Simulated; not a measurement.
The multiplicity was assumed; other spin states weren't computed.

B3LYP has the VWN-RPA correlation part, as in Gaussian. 

# C2H18CoSi6 with the pieces (SMILES) [SiH3][C-]([SiH3])[SiH3] (charge 0, multiplicity 4)

Method: B3LYP-D3(BJ)/def2-TZVP // r2SCAN-D4/def2-SVP.

| Quantity | Result |
|---|---|
| highest occupied spin orbital | -6.80 eV |
| dipole moment | 1.07 D |
| charge on the central atom (Mulliken) | 0.13 e |
| total energy | -87269.03 eV |
| cost | around 12 core-minutes (rough) |

```xyz
27

Co     0.5968    -0.3960     0.0037
C      0.0351    -0.1092     1.8408
Si    -1.7918     0.3065     1.9533
H     -2.0510     1.6595     1.3724
H     -2.6165    -0.7038     1.2213
H     -2.2498     0.3243     3.3817
Si     0.4444    -1.7758     2.6213
H     -0.5361    -2.8249     2.2037
H      1.8136    -2.2367     2.2112
H      0.4356    -1.6873     4.1184
Si     1.1401     1.2879     2.4521
H      2.5892     0.9372     2.2973
H      0.8785     2.5498     1.6939
H      0.8977     1.5582     3.9076
C      0.1233     0.0000    -1.8365
Si    -0.5918    -1.6159    -2.4888
H      0.3874    -2.7404    -2.3355
H     -1.8451    -1.9823    -1.7599
H     -0.9174    -1.5009    -3.9487
Si    -1.0891     1.4289    -1.9505
H     -2.4177     1.0265    -1.3952
H     -0.5856     2.6181    -1.1962
H     -1.2939     1.8433    -3.3776
Si     1.8010     0.4236    -2.5857
H      2.2876     1.7531    -2.1036
H      2.8293    -0.6059    -2.2172
H      1.7262     0.4624    -4.0831
```
Charge 0, spin multiplicity 4.
